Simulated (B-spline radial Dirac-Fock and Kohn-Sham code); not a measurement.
**Fr⁶²⁺: eigenvalues, ΔSCF and the reference**

System: francium as Fr⁶²⁺, [Ar] 3d7.

The density-functional columns are spherical, spin-unpolarised Dirac-Kohn-Sham results without Breit or QED terms: −ε is minus the orbital energy of the initial state and ΔSCF the difference of two total energies. The reference in the last column comes from multi-electron Dirac-Fock with separately optimised hole states, Breit and Lamb-shift corrections added in first order. All numbers are from a radial atomic solver, in eV; a selection of levels is shown. For the 1s level of heavy atoms much of the gap between ΔSCF and the reference is the Breit and QED part, -605.1 eV here; for other levels the error of the functional can be larger.

```
level    LDA −ε  LDA ΔSCF  Dirac-Fock
   1s  105258.1  106010.9    105410.5
   2s   22593.6   22771.8     22802.3
2p1/2   21948.3   22168.9     22092.6
2p3/2   19017.4   19202.3     19190.2
   3s    8339.0    8413.5      8451.3
3p1/2    8064.2    8143.6      8147.4
3p3/2    7343.0    7415.1      7428.9
   3d    6832.5    6914.8      6909.1
```

Values without a named source are computed, but for edge energies of neutral atoms, which are taken from tables.
